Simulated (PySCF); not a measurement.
**The 19-electron isoelectronic series, non-relativistic**

All values are computed (PySCF 2.14, energy differences of UHF-based or UKS calculations, no spin-orbit coupling). Each ion has its own even-tempered basis scaled to its charge (16s10p7d4f3g for the first); frozen: [Ne]. Ionisation energies in eV, correlation energies of the ion in mhartree.

```tsv
ion	configuration	UHF	LDA	PBE	PBE0	r2SCAN	MP2 (outer shells)	E_corr MP2	NIST (with spin-orbit, Breit and QED)
Th⁷¹⁺	[Ar] 3d1 (2D)	8535.9	8535.9	8538.1	8537.9	8539.5	8534.2	-637.7	8720 ± 60 (t)
U⁷³⁺	[Ar] 3d1 (2D)	8997.7	8997.6	8999.8	8999.7	9001.3	8995.9	-644.0	9210 ± 90 (t)
Np⁷⁴⁺	[Ar] 3d1 (2D)	9233.3	9233.2	9235.4	9235.3	9237.0	9231.4	n/a	9450 ± 90 (t)
Pu⁷⁵⁺	[Ar] 3d1 (2D)	9471.7	9471.6	9473.9	9473.7	9475.4	9469.9	-655.6	9700 ± 100 (t)
Cm⁷⁷⁺	[Ar] 3d1 (2D)	9958.0	9957.8	9960.2	9960.0	9961.8	9956.0	-662.1	10220 ± 120 (t)
Cf⁷⁹⁺	[Ar] 3d1 (2D)	10456.2	10455.9	10458.4	10458.2	10460.0	10454.1	-668.7	10740 ± 140 (t)
Fm⁸¹⁺	[Ar] 3d1 (2D)	10966.5	10966.1	10968.7	10968.5	10970.4	10964.4	-681.0	11280 ± 160 (t)
No⁸³⁺	[Ar] 3d1 (2D)	11488.8	11488.4	11491.1	11490.9	11492.8	11486.6	-688.0	11840 ± 190 (t)
Rf⁸⁵⁺	[Ar] 3d1 (2D)	12023.3	12022.8	12025.5	12025.4	12027.3	12021.0	-695.2	12410 ± 220 (t)
Sg⁸⁷⁺	[Ar] 3d1 (2D)	12569.9	12569.4	12572.3	12572.1	12574.1	12567.6	-707.2	12990 ± 250 (t)
```

Each ion has its own basis, so a series isn't perfectly smooth.

NIST values marked (s) are semi-empirical, (t) theoretical. Open shells are high-spin determinants of the terms that Hund's rules give.

All relativistic terms are absent from the calculated values; where these lie close to NIST, scalar and spin-orbit shifts of opposite sign can cancel.
